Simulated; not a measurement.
Reactions of `OC[SiH2]S`.

Program: an electronic-structure code. Geometries: PBE0-D4/def2-TZVP. ΔE: electronic, gas phase. CBS: MP2 limit from def2 TZ/QZ plus the TZ coupled-cluster correction, frozen cores. This one scheme is used for every species. Triplets are unrestricted, without spin–orbit coupling. Each species was taken in one conformer, which may not be the lowest.

Problem. Order these by ΔE at CCSD(T)/CBS, lowest first. (Estimate.)
A. `OC[SiH2]S` + `N[SiH3]` → `N[SiH2][SiH2]CO` + H₂S
B. `OC[SiH2]S` + `N[SiH3]` → `[SiH3]N[SiH2]S` + CH₃OH
C. `OC[SiH2]S` → `[CH2]` (triplet) + `O[SiH2]S`
D. `OC[SiH2]S` + `BC` → `BC[SiH2]S` + CH₃OH
E. `OC[SiH2]S` + `BN` → `BN[SiH2]CO` + H₂S
F. `OC[SiH2]S` + `OBOCF` → `FCOB[SiH2]S` + `OCO`
G. `OC[SiH2]S` + `S=COCS` → `SCO[SiH2]S` + `OCC=S`
H. `OC[SiH2]S` → `OCS[SiH3]`

Solution. G (-1.31 eV), B (-0.84 eV), D (-0.29 eV), E (+0.22 eV), H (+0.32 eV), A (+0.74 eV), F (+2.01 eV), C (+2.76 eV).

Largest T1 diagnostic: 0.016, for `S=COCS`.

Wall-clock times of runs on species here: PBE0-D4/def2-TZVP vibrational analysis (12 runs), 1.9 s to 3.4 min each. They ran on 2 to 4 threads of various AMD EPYC and Arm Neoverse processors (where recorded). Some shared hosts; development build.
